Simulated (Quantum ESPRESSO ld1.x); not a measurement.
Values are calculated unless marked as measured or tabulated.
Task: The aim is the radon ion Rn3+ in [Hg] 6p3. What will ld1.x (Quantum ESPRESSO 7.5) do with this input?

```
 &input
    zed=86.0,
    iswitch=1,
    rel=1,
    lsd=1,
    dft='HF',
    config='[Hg] 6p3',
    prefix='ld1',
    max_out_wfc=37,
    file_charge='ld1.rho',
 /
```

Result: Refused. The program stops in ld1_setup with "HF not implemented yet": ld1.x has no Hartree-Fock; KLI and OEP are its exact-exchange options.

Output (excerpt):

```
     Program LD1 v.7.5 starts

 %%%%%%%%%%%%%%%%%%%%%%%%%%%%%%%%%%%%%%%%%%%%%%%%%%%%%%%%%%%%%%%%%%%%%%%%%%%%%%
     Error in routine ld1_setup (1):
     HF not implemented yet
 %%%%%%%%%%%%%%%%%%%%%%%%%%%%%%%%%%%%%%%%%%%%%%%%%%%%%%%%%%%%%%%%%%%%%%%%%%%%%%

     stopping ...
```

Run on one thread of a shared host, so times are rough (Intel(R) Xeon(R) Processor @ 2.60GHz): 0.51 s of CPU time, 0.56 s wall.
